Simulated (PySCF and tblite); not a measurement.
The numbers below are computed, except where a source is named.
System: C₂H₁₂AlNSSi, numbered as in [CH3:1][S+:2]([CH3:3])[AlH2-:4][NH:5][SiH3:6].

For the pyramidal inversion at S2: electronic barrier 14.40 kcal/mol, zero-point change -0.53 kcal/mol, thermal and entropy terms at 350 K a further 0.04 kcal/mol (symmetry numbers apart). The minimum is C1, the saddle Cs. The path came from a restrained scan, a climbing-image band and a saddle search at GFN2-xTB; energies are PBE0/pcSseg-1 + D3(BJ), IEF-PCM methanol//GFN2-xTB, thermal terms GFN2-xTB. Rates follow Eyring's equation with the number of equivalent paths and no tunnelling. Programs: tblite and PySCF.

(1) How many equivalent paths lead out of the minimum?

(2) Work out the rate at 350 K.

## Answers

(1) 1: the symmetry number of the minimum is 1, that of the saddle displaced along its mode 1.

(2) ΔG‡ = 13.91 kcal/mol; k_B T/h = 7.3×10¹² s⁻¹; exp(−ΔG‡/RT) = 2.1×10⁻⁹; times 1 gives k = 1.5×10⁴ s⁻¹. Wigner's tunnelling factor for the 115i cm⁻¹ mode would be 1.01.

Time and hardware: the run behind this (18 atoms in its input) needed 86 s of wall time on one thread of Arm Neoverse V2, with a peak memory of 1 GiB. The host was shared with other jobs.
